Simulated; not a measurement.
Saddle point of CH₄BF₂N, singlet (CH₄BF₂N ([CH3][NH][B]([F])[F]) → CH₃BFN ([CH3][N][B][F]) + HF; bonds formed: F2–H5; bonds broken: B1–F2, N3–H5), PBE0-D4/def2-TZVP structure:

B1  (-0.803, -0.798, 0.627)
F2  (-1.524, -1.639, -0.917)
N3  (-0.041, -0.050, -0.094)
C4  (0.945, 0.980, -0.036)
H5  (-0.825, -0.923, -1.104)
F6  (-1.406, -1.366, 1.620)
H7  (1.186, 1.271, 0.990)
H8  (1.869, 0.652, -0.519)
H9  (0.600, 1.871, -0.567)
(Å)

Energies are electronic, without zero-point energy. Barriers and step energies count from the start structure reached by relaxing down the imaginary mode; all methods use the PBE0-D4 structures, on which another method's saddle can fall below an end. Basis: def2-TZVPP, with def2-QZVPP for the basis limit; cores frozen in the correlated methods. B3LYP uses VWN-RPA correlation. Extrapolation: Hartree–Fock as exp(−7.88 √X), correlation as X^−2.97.

| method | barrier (kcal/mol) | step energy (kcal/mol) |
| --- | --- | --- |
| SPW92 | ? | 73.17 |
| PBE-D4 | 75.69 | 68.22 |
| BLYP-D4 | 75.95 | 65.71 |
| r2SCAN-D4 | 81.48 | 73.57 |
| B97M-V | 84.27 | 74.07 |
| PBE0-D4 | 82.08 | 72.93 |
| B3LYP-D4 | 81.25 | 70.08 |
| r2SCAN0-D4 | ? | 76.15 |
| BHLYP-D4 | 88.38 | 75.69 |
| CAM-B3LYP-D4 | 83.53 | 73.20 |
| wB97X-V | 84.13 | 74.49 |
| wB97M-V | 82.28 | 72.96 |
| B2PLYP | 82.23 | 70.63 |
| PBE-QIDH | 85.32 | 74.85 |
| RPA on PBE | 82.94 | 71.64 |
| HF | 96.89 | 79.16 |
| MP2 | ? | 70.52 |
| CCSD | 86.81 | 73.84 |
| CCSD(T) | 84.18 | 72.40 |

**Question.** Fill in the withheld barriers. (An estimate is asked for; the value comes from the calculation.)

**Answer.** The calculation gives: SPW92 75.63; r2SCAN0-D4 85.42; MP2 82.38 kcal/mol. Each is the energy of the saddle less that of the start structure, by the same method.

For comparison, the barrier by CCSD(T) at an estimated basis limit (MP2 extrapolated from triple and quadruple zeta, plus CCSD(T) − MP2 in triple zeta) is 83.66 kcal/mol.

No T1 diagnostic of these runs exceeds 0.014.

Labels in which every atom is bracketed show which atoms are joined, not bond orders.

For scale, one of the runs: CCSD(T)/def2-TZVPP, 211 basis functions, launched by `dft run in.yaml --threads 4 --pin off --events-out ev --progress --plain --max-ram 9574MiB`. The run took 94 s on 4 CPU threads of an Intel Xeon (shared host), with 3.3 GiB of host memory at its peak.
